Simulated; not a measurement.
Reactions of C2H6B2O, SMILES `BC(=C)BO`.

Program: an electronic-structure code. Geometries: PBE0-D4/def2-TZVP. ΔE: electronic, gas phase. CBS: MP2 limit from def2 TZ/QZ plus the TZ coupled-cluster correction, frozen cores. This one scheme is used for every species. Functionals use def2-TZVPP. def2 core potentials past Kr. For Te outer-core shells are correlated without core-valence functions, which leaves a few kJ/mol of doubt a bond. Each species was taken in one conformer, which may not be the lowest.

```csv
reaction,CCSD(T)/CBS(def2) (kcal/mol)
`BC(=C)BO` + H–F → `C=C(F)BO` + BH₃,?
`BC(=C)BO` + H₂Te → `OB[TeH]` + `BC=C`,-7.5
`BC(=C)BO` + H₂ → `BC(B)=C` + H₂O,30.5
`BC(=C)BO` + `CO[Si](O)(F)F` → `B[Si](O)(F)OC` + `C=C(F)BO`,?
`BC(=C)BO` → `BBC(C)=O`,50.6
`BC(=C)BO` + `OCS` → `OBSCO` + `BC=C`,?
`BC(=C)BO` + `[AlH3]` → `C=[C]([AlH2])BO` + BH₃,5.6
`BC(=C)BO` + HCl → `OBCl` + `BC=C`,-18.4
`BC(=C)BO` + `C[SiH2]S[SiH3]` → `OBS[SiH3]` + `BC(=C)[SiH2]C`,4.6
`BC(=C)BO` + `CS[SiH3]` → `CS[SiH2]BO` + `BC=C`,10.7
```

Problem. Fill in the missing values. (An estimate is asked.)

Solution. The calculation gave: `BC(=C)BO` + H–F → `C=C(F)BO` + BH₃: +23.2 kcal/mol; `BC(=C)BO` + `CO[Si](O)(F)F` → `B[Si](O)(F)OC` + `C=C(F)BO`: +65.6 kcal/mol; `BC(=C)BO` + `OCS` → `OBSCO` + `BC=C`: -15.6 kcal/mol.

Largest T1 diagnostic: 0.019, for `BBC(C)=O`.

Wall-clock times of runs on species here (2 to 14 atoms): PBE0-D4/def2-TZVPP single point (24 runs), 0.05 to 6.5 s each; PBE0-D4/def2-TZVP vibrational analysis (21 runs), 0.15 s to 5.9 min each. They ran on 2 to 4 threads of various AMD EPYC, Arm Neoverse and Intel Xeon processors (where recorded). Some hosts were shared with other jobs. The program was a development build.
